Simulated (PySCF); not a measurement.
NICS in rings of unrelated molecules.

Probes without a nucleus sit at each ring's centroid and 1 Å off its mean plane on both sides; NICS is minus the shielding there, NICSzz its component along the normal. Level: GIAO PBE0/pcSseg-1 (PySCF, non-relativistic, gas phase) on the GFN2-xTB geometries, one conformer each. Atom numbers follow the mapped SMILES.

**Question.** Order these rings by mean NICS(1)zz, lowest (most negative) first (ppm).
A. ring C3–C4–N5–N6–N8 in `[CH3:1][S:2][c:3]1[cH:4][n:5][n:6]([CH3:7])[n:8]1`
B. ring C3–C4–C5–Si8 in `[CH3:1][CH2:2][C@@H:3]1[CH2:4][C@H:5]([C:6]#[N:7])[Si@H:8]1[F:9]`
C. ring C2–C3–P4–C5–C6–C9 in `[CH3:1][c:2]1[cH:3][p:4][cH:5][c:6]([C:7]#[N:8])[cH:9]1`
D. ring P3–C4–C5–P6–C7–C8 in `[CH3:1][CH2:2][PH+:3]1[CH2:4][CH2:5][PH:6][CH2:7][CH2:8]1` (charge +1)
E. ring C4–P5–C6–O7–C8 in `[CH3:1][C:2](=[O:3])[c:4]1[p:5][cH:6][o:7][c:8]1[F:9]`
F. ring C3–N4–N5–C6–O8 in `[N:1]#[C:2][c:3]1[n:4][n:5][c:6]([F:7])[o:8]1`
G. ring P2–C3–C4 in `[O:1]=[P@H:2]1[CH:3]=[C:4]1[F:5]`

**Answer.** A (-30.5), C (-25.7), F (-24.0), E (-19.5), G (-8.6), B (3.1), D (4.4).

```tsv
SMILES	ring	NICS(0)	NICS(1)	NICS(1)zz	HOMA	rms pucker (Å)	ring atoms with four or more neighbours
CSc1cnn(C)n1	5-membered ring with 3 N; formal bonds all aromatic	-12.2	-12.6	-30.5	0.98	0.00	0
Cc1cpcc(C#N)c1	6-membered ring with P; formal bonds all aromatic	-7.7	-10.6	-25.7	0.95	0.00	0
N#Cc1nnc(F)o1	5-membered ring with 2 N and O; formal bonds all aromatic	-10.3	-9.7	-24.0	0.47	0.00	0
CC(=O)c1pcoc1F	5-membered ring with O and P; formal bonds all aromatic	-10.9	-9.4	-19.5	0.44	0.00	0
O=[P@H]1C=C1F	3-membered ring with P; formal bonds 1 double, 2 single	-19.9	-7.3	-8.6	–	0.00	1
CC[C@@H]1C[C@H](C#N)[Si@H]1F	4-membered ring with Si; formal bonds all single	-1.3	-1.6	3.1	–	0.07	4
CC[PH+]1CCPCC1	6-membered ring with 2 P; formal bonds all single	-3.2	-2.6	4.4	–	0.31	5
```

NICS(0) gives another order. The isotropic NICS(1) gives another order. Over the 4 rings with a HOMA value its correlation coefficient with NICS(1)zz is -0.84. HOMA uses Krygowski's 1993 parameters; it is left out where a ring has a four-coordinate atom, a triple bond, no multiple bond or a kind of bond without parameters. NICS(1) and NICS(1)zz are means over the two faces.

Run times: 7 timed runs behind this (PBE0/pcSseg-1 NMR shielding; inputs of 7 to 23 atoms) took 6.7 s to 2.2 min of wall time each (median 33 s), on one thread of Arm Neoverse N1 or Arm Neoverse V2 (where recorded). Some hosts were shared with other jobs.
